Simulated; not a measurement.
Q: The mean radii <r> (bohr) of the occupied orbitals of an atom or ion are listed with their occupations. Calculated with a radial shooting solver on a logarithmic mesh with Libxc functionals: Dirac Kohn-Sham, LDA (Slater exchange, Perdew-Wang correlation), spin-unpolarised, spherical densities, point nucleus.

| orbital | occ. | <r> |
|---|---|---|
| 1s1/2 | 2 | 0.01158 |
| 2s1/2 | 2 | 0.04770 |
| 2p1/2 | 2 | 0.03802 |
| 2p3/2 | 4 | 0.04970 |
| 3s1/2 | 2 | 0.1239 |
| 3p1/2 | 2 | 0.1156 |
| 3p3/2 | 4 | 0.1355 |
| 3d3/2 | 4 | 0.1159 |
| 3d5/2 | 6 | 0.1216 |
| 4s1/2 | 2 | 0.2504 |
| 4p1/2 | 2 | 0.2452 |
| 4p3/2 | 4 | 0.2747 |
| 4d3/2 | 4 | 0.2613 |

Name the element and its charge. Open shells, if any, fill j = l - 1/2 first.

A: Z = 102, nobelium, charge +62: No62+ in [Kr] 4d4. The 1s radius gives Z: for a bare nucleus <r> = (2 gamma + 1)/(2Z) with gamma = sqrt(1 - (Z/c)^2), 0.01145 bohr for Z = 102, and screening makes it slightly larger (0.01158 here). The occupations add up to 40, and the charge is Z minus that.

Cost: the run behind this took 0.11 s of wall time on one thread (processor not recorded).
